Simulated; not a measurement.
Isolated molecules relaxed with PBE0-D4/def2-TZVP; ΔE leaves out vibrations. CCSD(T)/CBS is the MP2 limit (def2-TZVPP, def2-QZVPP) plus CCSD(T) − MP2 in def2-TZVPP, frozen cores. Functionals use def2-TZVPP. B3LYP here is the variant with VWN-RPA as its local correlation; programs differ in this. For Se outer-core shells are correlated without core-valence functions, which leaves a few kJ/mol of doubt a bond. Scalar relativity is left out up to krypton. One conformer a species, not always the lowest.

`[CH3][Zn][Se]C(F)(F)F` + `OB(O)F` → `OB(O)[Se]C(F)(F)F` + `[CH3][Zn][F]`  (redistribution)

`[CH3][Zn][Se]C(F)(F)F`:

```xyz
10

C     1.642   -0.971   -1.526
Zn    0.605    0.392   -0.629
Se   -0.603    2.080    0.412
C    -1.608    0.802    1.502
F    -2.862    0.655    1.078
F    -1.663    1.190    2.773
F    -1.048   -0.429    1.488
H     1.135   -1.301   -2.434
H     2.628   -0.587   -1.797
H     1.773   -1.832   -0.868
```

`OB(O)F`:

Z-matrix (Å, degrees):
```
B
O 1 1.352
F 1 1.333 2 117.9
O 1 1.360 2 121.6 3 180.0
H 2 0.960 1 112.5 3 -180.0
H 4 0.960 1 113.1 2 -180.0
```

`OB(O)[Se]C(F)(F)F`:

Cartesian coordinates in Å:
```
O -0.258 0.767 1.406
B -0.909 0.853 0.225
O -1.888 1.765 0.031
Se -0.599 -0.292 -1.369
C 1.035 -1.179 -0.765
F 1.333 -2.165 -1.601
F 2.082 -0.354 -0.711
F 0.914 -1.714 0.467
H 0.358 0.036 1.497
H -2.069 2.283 0.821
```

`[CH3][Zn][F]`:

Cartesian coordinates in Å:
```
C -0.703 0.013 -0.233
Zn 1.113 -0.020 0.369
F 2.778 -0.050 0.920
H -1.317 -0.650 0.379
H -1.107 1.024 -0.164
H -0.764 -0.316 -1.272
```

```csv
level,ΔE (eV)
r2SCAN-D4,1.18
B3LYP-D4,1.18
ωB97X-V,1.17
ωB97M-V,1.23
PBE0,1.24
HF/def2-QZVPP,1.49
HF/CBS(def2),1.49
MP2/CBS(def2),1.17
```

Q: What does CCSD(T)/CBS give? (Estimate.)

A: the program gave: +1.20 eV. The listed levels differ from it by -0.02, -0.02, -0.03, 0.03, 0.04, 0.29, 0.29, -0.03 eV.

Largest T1 diagnostic among the species: 0.016.

The D4 term adds −0.04 eV with B3LYP and −0.02 eV with PBE0; it sums over pairs of atoms, weighted by their polarisabilities, and B3LYP, whose exchange is more repulsive, gets the larger term. In def2-TZVPP, CCSD(T) changes the Hartree–Fock value by −0.33 eV (the triples alone add −0.04 eV) and MP2 by −0.36 eV.

Wall-clock times of runs on species here (6 to 10 atoms): PBE0-D4/def2-TZVPP single point (4 runs), 0.75 to 14 s each on 2 to 4 threads, plus one NVIDIA H100 GPU for one of the runs; B97M-V/def2-TZVPP single point (3 runs), 2 to 26 s each on 2 to 4 threads; wB97M-V/def2-TZVPP single point (4 runs), 2.8 to 42 s each on 2 to 4 threads, plus one NVIDIA H100 GPU for one of the runs; PBE0-D4/def2-TZVP vibrational analysis (3 runs), 15 s to 3.2 min each on 2 to 4 threads, plus one NVIDIA H100 GPU for one of the runs. They ran on AMD EPYC 7R13 or Intel Xeon 6975P-C (where recorded). Some hosts and some GPUs were shared, so the times are rough. The program was a development build.
